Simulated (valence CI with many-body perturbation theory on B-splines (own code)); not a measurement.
Fr82+: calculated level list

Calculated by relativistic CI+MBPT: three valence electrons over a frozen Dirac-Fock core [He], a basis of 11 s, 11 p, 9 d, 7 f, 5 g, 2 h, 1 i functions for each j, with the one-electron correlation potential Σ1 (screened to all orders), the two-electron term Σ2, the three-electron term Σ3, Breit, model QED; selected single and double excitations, second order for the rest (own B-spline code, finite nucleus).

The last digits are not significant, and no measured levels were compared; by estimate large intervals hold to a few tenths of a per cent, small ones and those within an open d or f shell to about a per cent.

Levels 91 to 103 of 103, with energies above the lowest level, (2s^2 2p1/2) J=1/2. "Leading %" is the weight of the configuration and term that name the level; weights of strongly mixed levels are sums over their largest components and can fall short. In the jj column 3d3/2^4 stands for four electrons in 3d with j = 3/2. Lifetimes count E1, E2, E3, M1 and M2 decay at the calculated energies, and are blank where another channel may lead or the interval is too uncertain; long ones can be off by a factor of two.

| No. | Configuration | Term | J | E (eV) | Leading % | Lifetime | Second component | Leading jj |
| --- | --- | --- | --- | --- | --- | --- | --- | --- |
| 91 | 2p²3p | ²P° | 1/2 | 20531 | 86 | 1.18 fs | 8 % 2p²3p ⁴D° | 2p1/2 2p3/2 3p3/2 (98 %) |
| 92 | 2p²3d | ²G | 7/2 | 20535 | 57 | 5.31 fs | 25 % 2p²3d ²F | 2p1/2 2p3/2 3d3/2 (100 %) |
| 93 | 2p²3d | ²D | 5/2 | 20554 | 38 | 238 as | 31 % 2p²3d ²F | 2p1/2 2p3/2 3d3/2 (100 %) |
| 94 | 2p²3d | ²D | 3/2 | 20560 | 47 | 234 as | 18 % 2p²3d ²P | 2p1/2 2p3/2 3d3/2 (100 %) |
| 95 | 2p²3d | ²P | 1/2 | 20574 | 40 | 224 as | 31 % 2p²3d ⁴P | 2p1/2 2p3/2 3d3/2 (100 %) |
| 96 | 2p²3d | ⁴D | 7/2 | 20744 | 47 | 7.13 fs | 39 % 2p²3d ⁴F | 2p1/2 2p3/2 3d5/2 (100 %) |
| 97 | 2p²3d | ²G | 9/2 | 20761 | 66 | 13.5 fs | 34 % 2p²3d ⁴F | 2p1/2 2p3/2 3d5/2 (100 %) |
| 98 | 2p²3d | ²P | 3/2 | 20766 | 43 | 421 as | 23 % 2p²3d ⁴P | 2p1/2 2p3/2 3d5/2 (100 %) |
| 99 | 2p²3d | ²F | 5/2 | 20767 | 44 | 353 as | 18 % 2p²3d ⁴D | 2p1/2 2p3/2 3d5/2 (100 %) |
| 100 | 2p²3d | ²D | 5/2 | 20786 | 53 | 216 as | 32 % 2p²3d ⁴P | 2p1/2 2p3/2 3d5/2 (100 %) |
| 101 | 2p²3d | ²F | 7/2 | 20794 | 72 | 201 as | 13 % 2p²3d ⁴F | 2p1/2 2p3/2 3d5/2 (100 %) |
| 102 | 2p²3d | ²D | 3/2 | 20806 | 58 | 294 as | 29 % 2p²3d ²P | 2p1/2 2p3/2 3d5/2 (100 %) |
| 103 | 2p²3d | ²P | 1/2 | 20812 | 55 | 285 as | 38 % 2p²3d ²S | 2p1/2 2p3/2 3d5/2 (100 %) |

Run time: the run behind this took 78 s of wall time on one thread of Intel Xeon 6975P-C (Granite Rapids). The host was shared, so the time is rough.
